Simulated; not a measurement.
Reactions of CH₇BOSi, SMILES `B[SiH2]OC`.

Calculated with an electronic-structure code (gas phase, PBE0-D4/def2-TZVP geometries, no zero-point term in ΔE). CBS: MP2 limit from def2 TZ/QZ plus the TZ coupled-cluster correction, frozen cores. This one scheme is used for every species. For Ga outer-core shells are correlated without core-valence functions, which leaves a few kJ/mol of doubt a bond. Scalar relativity is left out up to krypton. One conformer a species, not always the lowest.

**Question.** Order these by ΔE at CCSD(T)/CBS, lowest first. (Estimate.)
A. `B[SiH2]OC` + `CO[CH2][GaH][OH]` → `B[SiH2]COC` + `C[O][GaH][OH]`
B. `B[SiH2]OC` + `O[C](F)(F)[AlH2]` → `CO[SiH2][BH][AlH2]` + `OC(F)F`
C. `B[SiH2]OC` + CH₃SH → `CO[SiH2]SC` + BH₃
D. `B[SiH2]OC` + `BO` → `BO[SiH2]B` + CH₃OH
E. `B[SiH2]OC` + `NC(O)(F)F` → `CNC(O)(F)F` + `B[SiH2]O`
F. `B[SiH2]OC` → `BC(O)[SiH3]`
G. `B[SiH2]OC` + `FC1(F)CC1` → `B[SiH](F)OC` + `FC1CC1`
H. `B[SiH2]OC` + `O[SiH](O)F` → `CO[SiH2]O[SiH](O)F` + BH₃

**Answer.** G (-212.0 kJ/mol), H (-153.9 kJ/mol), C (-92.1 kJ/mol), E (-25.8 kJ/mol), B (-15.0 kJ/mol), D (+6.5 kJ/mol), A (+19.2 kJ/mol), F (+62.8 kJ/mol).

Largest T1 diagnostic: 0.015, for `C[O][GaH][OH]`.

Wall times of runs on species here: PBE0-D4/def2-TZVP vibrational analysis (18 runs), 3.5 s to 3.1 min each. They ran on 2 to 4 threads of various AMD EPYC, Arm Neoverse and Intel Xeon processors (where recorded), plus one NVIDIA H100 GPU for 2 of the runs. Some shared hosts and GPUs; development build.
